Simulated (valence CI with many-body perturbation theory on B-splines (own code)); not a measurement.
# Pa8+: electric-dipole lines

Computed by relativistic CI+MBPT: five valence electrons over a frozen Dirac-Fock core [Xe] 4f14 5d10, a basis of 7 s, 7 p, 7 d, 7 f, 4 g, 2 h functions for each j, with the one-electron correlation potential Σ1, the two-electron term Σ2, the three-electron term Σ3, Breit, model QED; selected CI, second order for the rest, scaled by the run's own slope (own B-spline code, finite nucleus).

No measured levels were compared; by estimate levels hold to about 250 cm⁻¹ or 0.2 % of their energy and the worst to 1 %, as in measured heavy ions of charge 2 to 7; those with d or f electrons hold less well. Core correlation moves these levels by up to 23000 cm⁻¹, and in measured spectra 5 to 20 % of such shifts remained as error; rates that hang on mixing are uncertain with them. Among the levels kept, up to 890 cm⁻¹ of a level comes from second order outside the variational space, and about a tenth of that is noise between levels of different J, which matters for small intervals.

Lines 51 to 100 of 123 in falling wavelength, among levels below 291210 cm⁻¹, chosen from the strongest by gf and those to the six lowest levels. Wavelengths and rates use the calculated energies, so an error of 400 cm⁻¹ moves a line at 2182 Å by 0.87 % and its rate by three times that or more. Electric multipoles are in the length gauge, E1 and E2 with the static RPA response of the core. Weak lines are less certain than strong ones. Lines between different terms over intervals too small for the method are left out, as are lines whose strength nearly cancels. Where a level lies close to another of its J and parity, the split of strength between their lines is uncertain. The highest levels of a list are the least certain.

Levels are named by their leading jj configuration (3d3/2^4 stands for four electrons in 3d with j = 3/2), which in mixed levels can hold well under half, so a name can repeat and another be missing. Letters in brackets count levels of one name in rising energy.

```
λ vac (Å)                               Upper                               Lower   A (s⁻¹)  log gf  Branch %
     2182          (5f7/2 6s^2 6p3/2^2) J=3/2          (6s 6p1/2^2 6p3/2^2) J=5/2  4.86e+02   -5.86       2.1
     2182  (5f5/2 5f7/2 6s^2 6p1/2) J=5/2 [a]          (6s 6p1/2^2 6p3/2^2) J=5/2  1.17e+04   -4.30      43.2
     2080          (6s 6p1/2^2 6p3/2^2) J=5/2  (5f5/2 6s^2 6p1/2 6p3/2) J=5/2 [b]  7.75e+05   -2.52       0.0
     2030  (5f5/2 5f7/2 6s^2 6p1/2) J=3/2 [a]          (6s 6p1/2^2 6p3/2^2) J=5/2  5.92e+02   -5.83       0.8
     2029          (5f5/2 6s^2 6p3/2^2) J=1/2          (6s^2 6p1/2^2 6d3/2) J=3/2  1.21e+04   -4.83      27.6
     1987          (6s 6p1/2^2 6p3/2^2) J=5/2  (5f7/2 6s^2 6p1/2 6p3/2) J=5/2 [a]  7.04e+05   -2.60       0.0
     1985  (5f5/2 5f7/2 6s^2 6p1/2) J=5/2 [b]          (6s 6p1/2^2 6p3/2^2) J=5/2  4.36e+02   -5.81       1.6
     1975          (5f5/2^2 6s^2 6p1/2) J=5/2          (6s^2 6p1/2^2 6d3/2) J=3/2  1.68e+04   -4.23      52.3
     1944          (6s 6p1/2^2 6p3/2^2) J=5/2  (5f5/2 6s^2 6p1/2 6p3/2) J=3/2 [b]  2.63e+05   -3.05       0.0
     1938          (6s^2 6p1/2^2 6d5/2) J=5/2      (5f7/2 6s^2 6p1/2 6p3/2) J=3/2  6.06e+05   -2.69       0.0
     1911          (6s^2 6p1/2^2 6d5/2) J=5/2  (5f7/2 6s^2 6p1/2 6p3/2) J=5/2 [b]  1.96e+05   -3.19       0.0
     1898          (5f5/2^2 6s^2 6p1/2) J=7/2          (6s 6p1/2^2 6p3/2^2) J=5/2  4.28e+04   -3.73      62.6
     1893          (6s^2 6p1/2^2 6d3/2) J=3/2  (5f5/2 6s^2 6p1/2 6p3/2) J=5/2 [a]  2.21e+05   -3.32       0.0
     1836          (6s 6p1/2^2 6p3/2^2) J=5/2  (5f7/2 6s^2 6p1/2 6p3/2) J=7/2 [a]  3.05e+06   -2.03       0.2
     1825          (5f7/2 6s^2 6p3/2^2) J=3/2          (6s^2 6p1/2^2 6d3/2) J=3/2  1.81e+03   -5.44       7.9
     1825  (5f5/2 5f7/2 6s^2 6p1/2) J=5/2 [a]          (6s^2 6p1/2^2 6d3/2) J=3/2  2.44e+02   -6.14       0.9
     1744          (5f7/2^2 6s^2 6p1/2) J=7/2          (6s 6p1/2^2 6p3/2^2) J=5/2  2.48e+04   -4.04      57.3
     1743          (6s^2 6p1/2^2 6d5/2) J=5/2                (6s^2 6p3/2^3) J=3/2  6.58e+05   -2.75       0.0
     1727          (6s 6p1/2^2 6p3/2^2) J=5/2  (5f5/2 6s^2 6p1/2 6p3/2) J=3/2 [a]  2.28e+05   -3.21       0.0
     1726  (5f5/2 5f7/2 6s^2 6p1/2) J=7/2 [c]          (6s 6p1/2^2 6p3/2^2) J=5/2  3.09e+04   -3.96      37.9
     1718  (5f5/2 5f7/2 6s^2 6p1/2) J=3/2 [a]          (6s^2 6p1/2^2 6d3/2) J=3/2  4.92e+04   -4.06      68.2
     1714  (5f5/2 5f7/2 6s^2 6p1/2) J=3/2 [b]          (6s 6p1/2^2 6p3/2^2) J=5/2  2.54e+04   -4.35       8.4
     1685  (5f5/2 5f7/2 6s^2 6p1/2) J=5/2 [b]          (6s^2 6p1/2^2 6d3/2) J=3/2  1.06e+04   -4.57      37.8
     1648      (5f5/2 6s^2 6p3/2^2) J=5/2 [b]          (6s 6p1/2^2 6p3/2^2) J=5/2  1.32e+04   -4.49      19.9
     1619          (6s 6p1/2^2 6p3/2^2) J=5/2  (5f5/2 6s^2 6p1/2 6p3/2) J=5/2 [a]  3.59e+04   -4.07       0.0
     1564          (6s 6p1/2^2 6p3/2^2) J=1/2      (5f7/2 6s^2 6p1/2 6p3/2) J=3/2  2.80e+06   -2.69       0.0
     1549          (6s^2 6p1/2^2 6d5/2) J=5/2  (5f7/2 6s^2 6p1/2 6p3/2) J=7/2 [b]  5.12e+06   -1.96       0.0
     1539          (6s 6p1/2^2 6p3/2^2) J=3/2      (5f7/2 6s^2 6p1/2 6p3/2) J=3/2  5.80e+06   -2.08       0.0
     1522          (6s 6p1/2^2 6p3/2^2) J=3/2  (5f7/2 6s^2 6p1/2 6p3/2) J=5/2 [b]  7.63e+05   -2.97       0.0
     1494      (5f5/2 5f7/2 6s^2 6p1/2) J=1/2          (6s^2 6p1/2^2 6d3/2) J=3/2  1.37e+03   -6.04      24.1
     1486  (5f5/2 5f7/2 6s^2 6p1/2) J=3/2 [b]          (6s^2 6p1/2^2 6d3/2) J=3/2  2.13e+05   -3.55      70.1
     1485          (6s^2 6p1/2^2 6d5/2) J=5/2  (5f5/2 6s^2 6p1/2 6p3/2) J=5/2 [b]  7.36e+06   -1.84       0.0
     1437          (6s^2 6p1/2^2 6d5/2) J=5/2  (5f7/2 6s^2 6p1/2 6p3/2) J=5/2 [a]  1.86e+04   -4.46       0.0
     1436      (5f5/2 6s^2 6p3/2^2) J=5/2 [b]          (6s^2 6p1/2^2 6d3/2) J=3/2  2.93e+03   -5.26       4.4
     1435          (6s 6p1/2^2 6p3/2^2) J=1/2                (6s^2 6p3/2^3) J=3/2  2.20e+07   -1.87       0.4
     1415          (6s^2 6p1/2^2 6d5/2) J=5/2  (5f5/2 6s^2 6p1/2 6p3/2) J=3/2 [b]  2.23e+05   -3.40       0.0
     1414          (6s 6p1/2^2 6p3/2^2) J=3/2                (6s^2 6p3/2^3) J=3/2  5.40e+06   -2.19       0.0
     1369          (6s 6p1/2^2 6p3/2^2) J=1/2      (5f5/2 6s^2 6p1/2 6p3/2) J=1/2  2.67e+07   -1.82       0.5
     1356          (6s^2 6p1/2^2 6d5/2) J=5/2  (5f7/2 6s^2 6p1/2 6p3/2) J=7/2 [a]  1.69e+07   -1.55       0.1
     1349          (6s 6p1/2^2 6p3/2^2) J=3/2      (5f5/2 6s^2 6p1/2 6p3/2) J=1/2  1.90e+06   -2.68       0.0
     1296          (6s^2 6p1/2^2 6d5/2) J=5/2  (5f5/2 6s^2 6p1/2 6p3/2) J=3/2 [a]  4.03e+04   -4.22       0.0
     1239          (6s 6p1/2^2 6p3/2^2) J=3/2  (5f5/2 6s^2 6p1/2 6p3/2) J=5/2 [b]  3.48e+07   -1.49       0.2
     1234          (6s^2 6p1/2^2 6d5/2) J=5/2  (5f5/2 6s^2 6p1/2 6p3/2) J=5/2 [a]  2.54e+06   -2.46       0.0
     1211          (6s^2 6p1/2^2 6d5/2) J=5/2  (5f5/2 6s^2 6p1/2 6p3/2) J=7/2 [a]  3.95e+05   -3.28       0.0
     1205          (6s 6p1/2^2 6p3/2^2) J=3/2  (5f7/2 6s^2 6p1/2 6p3/2) J=5/2 [a]  2.29e+07   -1.70       0.1
     1205          (6s 6p1/2^2 6p3/2^2) J=1/2  (5f5/2 6s^2 6p1/2 6p3/2) J=3/2 [b]  1.57e+06   -3.17       0.0
     1190          (6s 6p1/2^2 6p3/2^2) J=3/2  (5f5/2 6s^2 6p1/2 6p3/2) J=3/2 [b]  3.18e+05   -3.57       0.0
     1118          (6s 6p1/2^2 6p3/2^2) J=1/2  (5f5/2 6s^2 6p1/2 6p3/2) J=3/2 [a]  7.42e+05   -3.56       0.0
     1105          (6s 6p1/2^2 6p3/2^2) J=3/2  (5f5/2 6s^2 6p1/2 6p3/2) J=3/2 [a]  5.16e+06   -2.42       0.0
     1059          (6s 6p1/2^2 6p3/2^2) J=3/2  (5f5/2 6s^2 6p1/2 6p3/2) J=5/2 [a]  5.06e+07   -1.47       0.3
```

Cost: the run behind this took 15 min of wall time on one thread of Intel Xeon at 2.3 GHz. The host was shared, so the time is rough.
